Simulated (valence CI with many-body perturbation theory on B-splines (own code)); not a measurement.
# E1 line list for Ra72+

Calculated by relativistic CI+MBPT: six valence electrons over a frozen Dirac-Fock core [Ne], a basis of 9 s, 9 p, 8 d, 6 f, 3 g, 1 h functions for each j, with the one-electron correlation potential Σ1 (screened to all orders), the two-electron term Σ2, the three-electron term Σ3, Breit, model QED; selected single and double excitations, second order for the rest, scaled by the run's own slope (own B-spline code, finite nucleus).

The last digits are not significant, and no measured levels were compared; by estimate large intervals hold to a few tenths of a per cent, small ones and those within an open d or f shell to about a per cent. Among the levels kept, up to 1200 cm⁻¹ of a level comes from second order outside the variational space, and about a tenth of that is noise between levels of different J, which matters for small intervals.

Lines 1 to 50 of 148 in falling wavelength, among levels below 1342.9 eV, chosen from the strongest by gf and those to the six lowest levels. Wavelengths and rates use the calculated energies. Electric multipoles are in the length gauge with retardation, E1 and E2 with the static RPA response of the core. Weak lines are less certain than strong ones. Lines between different terms over intervals too small for the method are left out, as are lines whose strength nearly cancels. The highest levels of a list are the least certain.

Levels are named by their leading jj configuration (3d3/2^4 stands for four electrons in 3d with j = 3/2), which in mixed levels can hold well under half, so a name can repeat and another be missing. Letters in brackets count levels of one name in rising energy.

```csv
λ vac (nm),Upper,Lower,A (s⁻¹),S (a.u.) with core polarisation,S without
13.65,(3s^2 3p1/2^2 3d3/2^2) J=2,(3s^2 3p1/2^2 3p3/2 3d5/2) J=3,8.87e+06,5.56e-05,5.62e-05
8.381,(3s 3p1/2^2 3p3/2^2 3d3/2) J=2,(3s^2 3p1/2 3p3/2^2 3d3/2) J=1 [d],4.00e+08,5.81e-04,5.89e-04
7.575,(3s 3p1/2^2 3p3/2^2 3d3/2) J=2,(3s^2 3p1/2 3p3/2^2 3d3/2) J=1 [c],7.91e+08,8.49e-04,8.61e-04
7.355,(3s 3p1/2^2 3p3/2^2 3d3/2) J=1,(3s^2 3p1/2 3p3/2^2 3d3/2) J=1 [c],4.54e+08,2.68e-04,2.72e-04
7.195,(3s 3p1/2^2 3p3/2^2 3d3/2) J=2,(3s^2 3p1/2 3p3/2^2 3d3/2) J=2 [c],9.85e+08,9.06e-04,9.18e-04
6.996,(3s 3p1/2^2 3p3/2^2 3d3/2) J=1,(3s^2 3p1/2 3p3/2^2 3d3/2) J=2 [c],7.57e+08,3.84e-04,3.90e-04
6.756,(3s 3p1/2^2 3p3/2^2 3d3/2) J=2,(3s^2 3p1/2 3p3/2^2 3d3/2) J=3 [b],3.09e+08,2.35e-04,2.39e-04
6.175,(3s 3p1/2^2 3p3/2^2 3d3/2) J=2,(3s^2 3p1/2 3p3/2^2 3d3/2) J=2 [b],1.04e+08,6.02e-05,6.10e-05
6.028,(3s 3p1/2^2 3p3/2^2 3d3/2) J=1,(3s^2 3p1/2 3p3/2^2 3d3/2) J=2 [b],2.49e+08,8.08e-05,8.20e-05
5.450,(3s 3p1/2^2 3p3/2^2 3d3/2) J=2,(3s^2 3p1/2 3p3/2^2 3d3/2) J=3 [a],4.66e+09,1.86e-03,1.89e-03
5.363,(3s 3p1/2^2 3p3/2^2 3d3/2) J=2,(3s^2 3p1/2 3p3/2^2 3d3/2) J=1 [b],2.47e+09,9.41e-04,9.54e-04
5.329,(3s 3p1/2^2 3p3/2^3) J=2,(3s^2 3p1/2 3p3/2^3) J=2,1.95e+10,7.29e-03,7.39e-03
5.252,(3s 3p1/2^2 3p3/2^2 3d3/2) J=1,(3s^2 3p1/2 3p3/2^2 3d3/2) J=1 [b],1.77e+10,3.79e-03,3.84e-03
5.228,(3s 3p1/2^2 3p3/2^2 3d3/2) J=2,(3s^2 3p1/2 3p3/2^2 3d3/2) J=2 [a],2.19e+10,7.72e-03,7.82e-03
5.166,(3s 3p1/2^2 3p3/2^2 3d3/2) J=1,(3s^2 3p1/2 3p3/2^2 3d3/2) J=0,9.90e+09,2.02e-03,2.05e-03
5.122,(3s 3p1/2^2 3p3/2^2 3d3/2) J=1,(3s^2 3p1/2 3p3/2^2 3d3/2) J=2 [a],1.44e+10,2.87e-03,2.91e-03
5.083,(3s 3p1/2^2 3p3/2^3) J=2,(3s^2 3p1/2 3p3/2^3) J=1,2.92e+10,9.46e-03,9.59e-03
4.893,(3s 3p1/2^2 3p3/2^2 3d3/2) J=2,(3s^2 3p1/2 3p3/2^2 3d3/2) J=1 [a],2.23e+10,6.46e-03,6.54e-03
4.881,(3s^2 3p1/2 3p3/2^2 3d3/2) J=1 [a],(3s^2 3p1/2 3p3/2^3) J=2,3.41e+10,5.88e-03,5.95e-03
4.800,(3s 3p1/2^2 3p3/2^2 3d3/2) J=1,(3s^2 3p1/2 3p3/2^2 3d3/2) J=1 [a],3.69e+09,6.04e-04,6.12e-04
4.674,(3s^2 3p1/2 3p3/2^2 3d3/2) J=1 [a],(3s^2 3p1/2 3p3/2^3) J=1,1.48e+10,2.24e-03,2.27e-03
4.588,(3s^2 3p1/2 3p3/2^2 3d3/2) J=2 [a],(3s^2 3p1/2 3p3/2^3) J=2,5.53e+09,1.32e-03,1.33e-03
4.512,(3s 3p1/2^2 3p3/2^2 3d3/2) J=2,(3s 3p1/2^2 3p3/2^3) J=2,7.61e+07,1.73e-05,1.72e-05
4.489,(3s^2 3p1/2 3p3/2^2 3d3/2) J=1 [b],(3s^2 3p1/2 3p3/2^3) J=2,5.48e+10,7.34e-03,7.43e-03
4.433,(3s 3p1/2^2 3p3/2^2 3d3/2) J=1,(3s 3p1/2^2 3p3/2^3) J=2,3.52e+10,4.54e-03,4.59e-03
4.430,(3s^2 3p1/2 3p3/2^2 3d3/2) J=3 [a],(3s^2 3p1/2 3p3/2^3) J=2,5.69e+09,1.71e-03,1.73e-03
4.424,(3s^2 3p1/2^2 3d3/2 3d5/2) J=2,(3s^2 3p1/2^2 3p3/2 3d5/2) J=1,1.05e+10,2.25e-03,2.27e-03
4.417,(3s^2 3p1/2^2 3p3/2 3d3/2) J=1,(3s^2 3p1/2^2 3p3/2^2) J=0,9.53e+09,1.22e-03,1.23e-03
4.406,(3s^2 3p1/2^2 3d3/2 3d5/2) J=3,(3s^2 3p1/2^2 3p3/2 3d5/2) J=3,6.39e+09,1.89e-03,1.91e-03
4.404,(3s^2 3p1/2 3p3/2^2 3d3/2) J=2 [a],(3s^2 3p1/2 3p3/2^3) J=1,2.86e+09,6.03e-04,6.11e-04
4.382,(3s^2 3p1/2 3p3/2^2 3d5/2) J=3 [a],(3s^2 3p1/2^2 3d5/2^2) J=4,3.81e+07,1.11e-05,1.13e-05
4.372,(3s^2 3p1/2 3p3/2^2 3d3/2) J=0,(3s^2 3p1/2 3p3/2^3) J=1,2.58e+10,1.06e-03,1.07e-03
4.316,(3s^2 3p1/2^2 3d3/2 3d5/2) J=1,(3s^2 3p1/2^2 3p3/2 3d5/2) J=1,4.80e+09,5.72e-04,5.78e-04
4.213,(3s^2 3p1/2^2 3p3/2 3d3/2) J=2,(3s^2 3p1/2^2 3p3/2^2) J=2,1.50e+10,2.76e-03,2.79e-03
4.202,(3s^2 3p1/2^2 3d3/2 3d5/2) J=2,(3s^2 3p1/2^2 3p3/2 3d5/2) J=3,1.03e+10,1.89e-03,1.91e-03
4.192,(3s^2 3p1/2^2 3d3/2^2) J=2,(3s^2 3p1/2^2 3p3/2 3d3/2) J=3,1.30e+10,2.37e-03,2.39e-03
4.191,(3s^2 3p1/2^2 3d3/2^2) J=2,(3s^2 3p1/2^2 3p3/2 3d3/2) J=1,1.56e+10,2.84e-03,2.87e-03
4.159,(3s^2 3p1/2 3p3/2^2 3d5/2) J=4 [b],(3s^2 3p1/2^2 3d5/2^2) J=4,8.45e+07,2.70e-05,2.74e-05
4.127,(3s^2 3p1/2^2 3d3/2 3d5/2) J=4,(3s^2 3p1/2^2 3p3/2 3d5/2) J=3,7.12e+09,2.22e-03,2.25e-03
4.112,(3s^2 3p1/2 3p3/2^2 3d5/2) J=5,(3s^2 3p1/2^2 3d5/2^2) J=4,3.00e+07,1.13e-05,1.15e-05
4.087,(3s^2 3p1/2^2 3d3/2 3d5/2) J=3,(3s^2 3p1/2^2 3p3/2 3d5/2) J=2,1.20e+10,2.83e-03,2.86e-03
4.073,(3s^2 3p1/2 3p3/2^2 3d3/2) J=4,(3s^2 3p1/2^2 3d3/2 3d5/2) J=4,7.29e+07,2.19e-05,2.22e-05
4.058,(3s^2 3p1/2^2 3p3/2 3d3/2) J=1,(3s^2 3p1/2^2 3p3/2^2) J=2,2.42e+10,2.39e-03,2.42e-03
4.057,(3s^2 3p1/2^2 3p3/2 3d3/2) J=3,(3s^2 3p1/2^2 3p3/2^2) J=2,4.80e+09,1.11e-03,1.12e-03
4.043,(3s^2 3p1/2 3p3/2^2 3d3/2) J=2 [b],(3s^2 3p1/2 3p3/2^3) J=2,6.98e+09,1.14e-03,1.15e-03
4.037,(3s^2 3p1/2^2 3d3/2^2) J=2,(3s^2 3p1/2^2 3p3/2 3d3/2) J=2,1.75e+10,2.84e-03,2.87e-03
3.950,(3s^2 3p1/2^2 3d3/2 3d5/2) J=3,(3s^2 3p1/2^2 3p3/2 3d5/2) J=4,8.45e+09,1.80e-03,1.82e-03
3.911,(3s^2 3p1/2^2 3d3/2 3d5/2) J=2,(3s^2 3p1/2^2 3p3/2 3d5/2) J=2,7.65e+08,1.13e-04,1.14e-04
3.900,(3s^2 3p1/2 3p3/2^2 3d3/2) J=2 [b],(3s^2 3p1/2 3p3/2^3) J=1,5.80e+08,8.50e-05,8.57e-05
3.828,(3s^2 3p1/2 3p3/2^2 3d3/2) J=3 [b],(3s^2 3p1/2 3p3/2^3) J=2,2.16e+09,4.18e-04,4.23e-04
```

The calculation behind this took 7.6 min of wall time on one thread of Intel Xeon at 2.3 GHz. The host was shared with other jobs.
